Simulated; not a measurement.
Reactions of CH5FOSi, SMILES `CO[SiH2]F`.

Isolated molecules relaxed with PBE0-D4/def2-TZVP; ΔE leaves out vibrations. CBS: MP2 limit from def2 TZ/QZ plus the TZ coupled-cluster correction, frozen cores. This one scheme is used for every species, atoms too. Open shells (•) are unrestricted, without spin–orbit coupling. Spin–orbit coupling would lower the free atoms: a little for C, F, O, Si. Bonds to Ge are less sure, by a few kJ/mol each and by 10 to 20 or more in all where they break to atoms, as the def2 sets lack core-valence functions. Scalar relativity is left out up to krypton. Each species was taken in one conformer, which may not be the lowest.

| reaction | MP2/CBS(def2) (kJ/mol) |
| --- | --- |
| `CO[SiH2]F` + `O[SiH2]S` → `CO[SiH2]S[SiH2]O` + H–F | 63 |
| `CO[SiH2]F` + `[OH][GeH]([OH])[Cl]` → `[CH3][Ge]([OH])([OH])[Cl]` + `O[SiH2]F` | -117 |
| `CO[SiH2]F` → `F[SiH3]` + `C=O` | 231 |
| `CO[SiH2]F` + PH₃ → `CO[SiH2]P` + H–F | 130 |
| `CO[SiH2]F` + `CO[SiH](F)S` → `CO[SiH](F)S[SiH2]F` + CH₃OH | 38 |
| `CO[SiH2]F` → `C[O]`• + `F[SiH2]`• | 568 |
| `CO[SiH2]F` + NH₃ → `CO[SiH2]N` + H–F | 85 |
| `CO[SiH2]F` → `[CH2]` (triplet) + `O[SiH2]F` | 387 |
| `CO[SiH2]F` → `CO[Si]F` + H₂ | 161 |
| `CO[SiH2]F` → C• + F• + 5 H• + O• + Si• | 3449 |

(1) Give the CCSD(T)/CBS values in the same order. (Best estimate.)

Largest T1 diagnostic: 0.019, for `C[O]`•.

Answers

(1) Computed: 69, -109, 221, 132, 41, 532, 87, 379, 153, 3389 kJ/mol.

Wall times of runs on species here (2 to 14 atoms): PBE0-D4/def2-TZVP relaxation (21 runs), 0.15 s to 1.7 min each on 2 to 4 threads, plus one NVIDIA H100 GPU for 3 of the runs; PBE0-D4/def2-TZVP vibrational analysis (17 runs), 0.15 s to 3.1 min each on 2 to 4 threads. They ran on various AMD EPYC and Intel Xeon processors (where recorded). Some hosts and some GPUs were shared with other jobs. The program was a development build.
